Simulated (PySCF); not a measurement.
In(H)(OMe)2 (C2H7InO2), SMILES C[O][InH][O]C.

The structure is a stationary point at r2SCAN-D4/def2-SVP. The structure was generated by enumeration; whether it is a known compound was not checked. The def2 effective core potentials stand for the cores of In; spin–orbit coupling is left out. Other conformers were not sampled.

Two levels are set side by side: PBE/def2-TZVP (PySCF) and M06-2X/def2-TZVP (PySCF). Same geometry, gas phase. Differences are taken from unrounded values.

| quantity | M06-2X |
|---|---|
| orbital gap (eV) | 8.00 |
| highest occupied level (eV) | -8.82 |
| lowest empty level (eV) | -0.81 |
| dipole moment (D) | 2.18 |
| mean polarisability (bohr³) | 66.4 |

Task: What does PBE give, and how far is it from M06-2X? (The exact figures need the calculation; the answer reports its results.)

Result: 
| quantity | PBE | PBE minus M06-2X |
|---|---|---|
| orbital gap (eV) | 3.77 | -4.23 |
| highest occupied level (eV) | -5.77 | 3.04 |
| lowest empty level (eV) | -2.00 | -1.19 |
| dipole moment (D) | 1.74 | -0.44 |
| mean polarisability (bohr³) | 74.2 | 7.8 |

PBE's occupied levels lie high since its potential decays too fast outside the molecule; exact exchange lowers them and widens the gap. PBE's more diffuse valence density responds more strongly to a field. Differences between two approximate levels are no errors against the true value.

Rough cost on one machine, each run with all the roots and properties that it gave: M06-2X against PBE about 3 times.
